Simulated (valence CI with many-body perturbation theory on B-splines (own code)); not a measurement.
The numbers below are computed, except where a source is named.
## Es LI: input, log and results

Level of theory: valence CI with perturbative core correlation (CI+MBPT): three valence electrons over a frozen Dirac-Fock core [Kr] 4d10, radial functions for each j: 8 s, 8 p, 9 d, 9 f, 6 g, 3 h, 2 i, with the one-electron correlation potential Σ1 (screened to all orders), the two-electron term Σ2, the three-electron term Σ3, Breit, model QED; selected single and double excitations, second order for the rest (own B-spline code, finite nucleus).

Command, and the settings that its task file holds:

```sh
python run_cv.py task.json out
```

```
atom Es  Z=99  mass_number=252  rms_radius_fm=5.8505
core [Kr] 4d10
valence 4f3
avg = 1
basis = L
breit = 1
cap = 40000
capref = 1200
cscale = 1
de = 0.0
dress = 0
eps = 2e-08
h = 0.27
hh = 1
l2 = 3
lcore = 6
maxit = 60
n2 = 5
natural = 1
nlev = 60
nno = [5, 5, 6, 7, 5, 3, 2]
nroot = 26
nsp = [3, 3, 3, 2, 1, 0, 0]
pt2 = 1
qed = 1
rpa = 1
s1 = 1
s2 = 1
s3 = 1
screen = 1
tol = 2e-05
```

It took 100 s on 1 thread of Arm Neoverse V1 (shared host).

Log. The first blocks belong to the next ion, which gives the ionisation energy. Fields: 2J, parity (1 odd), roots, reference size, generating configurations, candidates as configurations/state functions, variational space P, stored matrix elements, Davidson steps; e2 is the range of second-order energies in hartree. The first line gives the box (bohr), its intervals, the orbitals and the steps of their self-consistent field. Window is the range of levels sought, series limit the energy at which the first omitted orbital would enter, core excitation an estimate of the first excitation out of the core, left out the lowest levels not solved, and shifts from estimates the range by which levels moved from their first estimate, all in cm⁻¹.

```
rmax 2.9 intervals 56 orbitals 82 references ['4f3', '4f2 5s', '4f2 5p', '4f2 5d', '4f 5s2'] scf 3 t 1.7
2J=8 par=0 roots 2 ref 30 generators 2 cand 1186/1186 P 731/731 nnz 0 it 0
2J=8 par=0 roots 2 ref 30 generators 2 cand 485/485 P 973/973 nnz 0 it 0
   second order: generators 6 cand 243/243 e2 -0.00000 -0.00000
2J=4 par=0 roots 2 ref 45 generators 3 cand 1145/1145 P 791/791 nnz 0 it 0
2J=4 par=0 roots 2 ref 45 generators 3 cand 399/399 P 1013/1013 nnz 0 it 0
   second order: generators 4 cand 177/177 e2 -0.00000 -0.00000
2J=0 par=0 roots 2 ref 17 generators 2 cand 331/331 P 338/338 nnz 0 it 0
2J=0 par=0 roots 2 ref 17 generators 2 cand 10/10 P 346/346 nnz 0 it 0
   second order: generators 2 cand 2/2 e2 -0.00000 -0.00000
reference levels 686, estimated 41, window 733464 1/cm; series limit 13101590, core excitation 2760701
2J=9 par=1 roots 7 ref 55 generators 4 cand 2800/9676 P 1823/7119 nnz 1.4e+07 it 5
2J=9 par=1 roots 7 ref 55 generators 4 cand 1495/5108 P 2517/9604 nnz 2.4e+07 it 5
   second order: generators 4 cand 801/2623 e2 -0.00001 -0.00000
2J=3 par=1 roots 6 ref 49 generators 4 cand 2394/6214 P 1881/5296 nnz 7.5e+06 it 4
2J=3 par=1 roots 6 ref 49 generators 4 cand 1347/3464 P 2438/6815 nnz 1.2e+07 it 4
   second order: generators 4 cand 790/1945 e2 -0.00001 -0.00000
2J=5 par=1 roots 7 ref 62 generators 4 cand 2774/8926 P 1912/6971 nnz 1.3e+07 it 5
2J=5 par=1 roots 7 ref 62 generators 4 cand 1462/4512 P 2545/9078 nnz 2.1e+07 it 4
   second order: generators 5 cand 2457/8073 e2 -0.00001 -0.00001
2J=11 par=1 roots 5 ref 42 generators 3 cand 2546/8172 P 1578/5980 nnz 1e+07 it 5
2J=11 par=1 roots 5 ref 42 generators 3 cand 1522/4729 P 2205/8166 nnz 1.8e+07 it 5
   second order: generators 3 cand 895/2543 e2 -0.00001 -0.00000
2J=13 par=1 roots 3 ref 26 generators 2 cand 2049/6009 P 1335/4514 nnz 5.7e+06 it 3
2J=13 par=1 roots 3 ref 26 generators 2 cand 1403/4019 P 1908/6344 nnz 1.1e+07 it 4
   second order: generators 2 cand 830/2189 e2 -0.00001 -0.00000
2J=7 par=1 roots 7 ref 64 generators 3 cand 2868/10067 P 1816/7306 nnz 1.4e+07 it 4
2J=7 par=1 roots 7 ref 64 generators 3 cand 1573/5321 P 2534/9849 nnz 2.5e+07 it 5
   second order: generators 4 cand 2499/9190 e2 -0.00001 -0.00001
2J=15 par=1 roots 3 ref 16 generators 3 cand 1425/3722 P 1229/3748 nnz 4.1e+06 it 3
2J=15 par=1 roots 3 ref 16 generators 3 cand 1012/2488 P 1642/4953 nnz 7e+06 it 4
   second order: generators 3 cand 599/1283 e2 -0.00000 -0.00000
2J=1 par=1 roots 2 ref 26 generators 2 cand 1807/2943 P 1473/2580 nnz 1.8e+06 it 4
2J=1 par=1 roots 2 ref 26 generators 2 cand 1351/2162 P 1968/3452 nnz 3.2e+06 it 4
   second order: generators 2 cand 856/1290 e2 -0.00001 -0.00000
2J=17 par=1 roots 1 ref 6 generators 1 cand 1125/2626 P 801/2221 nnz 0 it 4
2J=17 par=1 roots 1 ref 6 generators 1 cand 886/1937 P 1061/2881 nnz 2.5e+06 it 4
   second order: generators 1 cand 626/1277 e2 -0.00001 -0.00001
left out: unestimated 4264456, estimated none, shifts from estimates -7 to 10
operators 5.4
```

The Davidson iterations converged.

No measured spectrum was set against this ion. As an estimate, large intervals hold to a few tenths of a per cent, small ones and those within an open d or f shell to about a per cent. Core correlation moves these levels by up to 7800 cm⁻¹, and in measured spectra 5 to 20 % of such shifts remained as error; rates that hang on mixing are uncertain with them. Only levels of the ground parity were solved; by the run's estimate the other parity begins above the list, which can be wrong where configurations are misplaced.

```
Valence energy                            : -309.1463 hartree
Ionisation energy                         : 2719.9 eV (NIST: 2680 ± 140 eV (theoretical))
Reference configurations for the orbitals : 4f3, 4f2 5s, 4f2 5p, 4f2 5d, 4f 5s2
Radial orbitals                           : 82
Box radius                                : 2.928 bohr
Largest variational space                 : 9849
Lowest levels                             : (4f5/2^3) J=9/2 0.0, (4f5/2^3) J=3/2 65804, (4f5/2^3) J=5/2 108150, (4f5/2^2 4f7/2) J=11/2 [a] 164200, (4f5/2^2 4f7/2) J=9/2 [a] 198770, (4f5/2^2 4f7/2) J=13/2 221490, (4f5/2^2 4f7/2) J=5/2 [a] 223600, (4f5/2^2 4f7/2) J=3/2 [a] 226010, (4f5/2^2 4f7/2) J=7/2 [a] 227030, (4f5/2^2 4f7/2) J=15/2 252690, (4f5/2^2 4f7/2) J=7/2 [b] 256640, (4f5/2^2 4f7/2) J=1/2 276640, (4f5/2^2 4f7/2) J=5/2 [b] 277020, (4f5/2^2 4f7/2) J=3/2 [b] 277760 cm⁻¹
```

Levels are named by their leading jj configuration (3d3/2^4 stands for four electrons in 3d with j = 3/2), which in mixed levels can hold well under half, so a name can repeat and another be missing. Letters in brackets count levels of one name in rising energy.
